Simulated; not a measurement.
System: Be$_{2}$, net charge 0, singlet state. 
Structure (B3LYP-D3(BJ)/def2-TZVP minimum search):
```xyz
2

Be     0.0000     0.0000    -1.3100
Be     0.0000     0.0000     1.3100
```

Total electronic energies in hartree. Correlated levels leave the core frozen unless marked. Spin-orbit coupling is left out. Non-relativistic. CBS marks a two-point X^-3 extrapolation of the correlation energy; Hartree-Fock from the larger set. The bracket is a focal-point correction in the basis named.

The Hartree-Fock reference is unstable (checked in the largest basis), which strains HF and MP2. The T1 diagnostic of CCSD in the largest basis is 0.026, which is high, so the coupled-cluster rows are less sure than usual.

```json
[
 {"level": "HF/6-31G", "program": "unnamed code", "energy (Eh)": "-29.12486"},
 {"level": "HF/def2-QZVPPD", "program": "unnamed code", "energy (Eh)": "-29.13721"},
 {"level": "RI-HF/def2-QZVPPD", "program": "unnamed code", "energy (Eh)": "-29.13722"},
 {"level": "r2SCAN-D4/def2-TZVPD", "program": "unnamed code + dftd4", "energy (Eh)": "-29.30890"},
 {"level": "B97M-V/def2-TZVPD", "program": "unnamed code", "energy (Eh)": "-29.38319"},
 {"level": "B3LYP-D3(BJ)/def2-TZVPD", "program": "unnamed code + dftd3", "energy (Eh)": "-29.35479"},
 {"level": "B3LYP-D4/def2-TZVPD", "program": "unnamed code + dftd4", "energy (Eh)": "-29.35440"},
 {"level": "PBE0-D4/def2-TZVPD", "program": "unnamed code + dftd4", "energy (Eh)": "-29.28313"},
 {"level": "BHLYP-D3(BJ)/def2-TZVPD", "program": "unnamed code + dftd3", "energy (Eh)": "-29.33183"},
 {"level": "B2PLYP/def2-TZVPD", "program": "unnamed code", "energy (Eh)": "-29.29846"},
 {"level": "PBE-QIDH/def2-TZVPD", "program": "unnamed code", "energy (Eh)": "-29.26628"},
 {"level": "RPA@PBE/def2-TZVPP", "program": "unnamed code", "energy (Eh)": "(withheld)"},
 {"level": "RI-MP2/def2-TZVPP", "program": "unnamed code", "energy (Eh)": "-29.19702"},
 {"level": "RI-MP2/def2-QZVPPD", "program": "unnamed code", "energy (Eh)": "-29.20340"},
 {"level": "SCS-MP2/def2-SVPD", "program": "unnamed code", "energy (Eh)": "-29.15544"},
 {"level": "CCSD/6-31G*", "program": "unnamed code", "energy (Eh)": "-29.22312"},
 {"level": "CCSD/def2-SVPD", "program": "unnamed code", "energy (Eh)": "-29.18906"},
 {"level": "CCSD/CBS(def2-TZVPP,def2-QZVPP)", "program": "unnamed code", "energy (Eh)": "-29.2369"},
 {"level": "CCSD(T)/def2-SVP", "program": "unnamed code", "energy (Eh)": "-29.18986"},
 {"level": "RI-MP2/CBS(def2-TZVPPD,def2-QZVPPD)+[CCSD(T)-MP2]/def2-TZVPPD", "program": "unnamed code", "energy (Eh)": "-29.2450"},
 {"level": "RI-MP2/CBS(def2-TZVPP,def2-QZVPP)+[CCSD(T)-MP2]/def2-QZVPP", "program": "unnamed code", "energy (Eh)": "-29.2426"},
 {"level": "RI-MP2/CBS(def2-TZVPPD,def2-QZVPPD)+[CCSD(T)-MP2]/def2-QZVPPD", "program": "unnamed code", "energy (Eh)": "-29.2423"},
 {"level": "CCSD(T)/CBS(def2-TZVPPD,def2-QZVPPD)", "program": "unnamed code", "energy (Eh)": "-29.2404"}
]
```

Fill in the missing entries.


- RPA@PBE/def2-TZVPP, energy (Eh): -29.29388
